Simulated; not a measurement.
Starting geometry of a relaxation: Bis(trichlorosilyl)methane, multiplicity 1.

```xyz
11

Cl     3.1859    -0.1372    -1.0670
Si     1.5387     0.5736    -0.1068
Cl     1.9394     0.9175     1.8262
Cl     0.9713     2.3021    -1.0172
C      0.1636    -0.7260    -0.2363
Si    -1.6081    -0.1763     0.2457
Cl    -2.3624     1.0345    -1.1429
Cl    -1.5979     0.6992     2.0639
Cl    -2.7764    -1.8633     0.3494
H      0.4525    -1.5411     0.3522
H      0.0933    -1.0830    -1.2673
```
Charge 0, spin multiplicity 1.

**Question.** Describe the outcome of relaxing it with r2SCAN/def2-SVP, unrestricted as run.

**Answer.** After 10 energy evaluations the energy has fallen by 20.27 kJ/mol and the intended bonds are there. The end point (C2): minimum.

Final geometry:
Bonds (Å): Cl1–Si2 2.056, Si2–Cl3 2.051, Si2–Cl4 2.052, Si2–C5 1.861, C5–Si6 1.861, C5–H10 1.105, C5–H11 1.105, Si6–Cl7 2.051, Si6–Cl8 2.052, Si6–Cl9 2.056; angles (°): Cl1–Si2–Cl3 108.4, Cl1–Si2–Cl4 108.5, Cl1–Si2–C5 108.9, Cl3–Si2–Cl4 109.3, Cl3–Si2–C5 110.4, Cl4–Si2–C5 111.4, Si2–C5–Si6 119.6, Si2–C5–H10 107.0, Si2–C5–H11 107.9, Si6–C5–H10 107.9, Si6–C5–H11 107.0, H10–C5–H11 106.8, C5–Si6–Cl7 110.4, C5–Si6–Cl8 111.4, C5–Si6–Cl9 108.8, Cl7–Si6–Cl8 109.3, Cl7–Si6–Cl9 108.4, Cl8–Si6–Cl9 108.5.

No other multiplicity that converged ends lower. At the end point <S²> = 0.00. Bonds are judged by distance (1.2 times the sum of covalent radii, 1.32 for bridging hydrogen, 1.5 where pieces are held stiffly; atoms across a flat four-ring of two O, N, S or halogen bridges, and doubly bridged s-block atoms, are not joined).
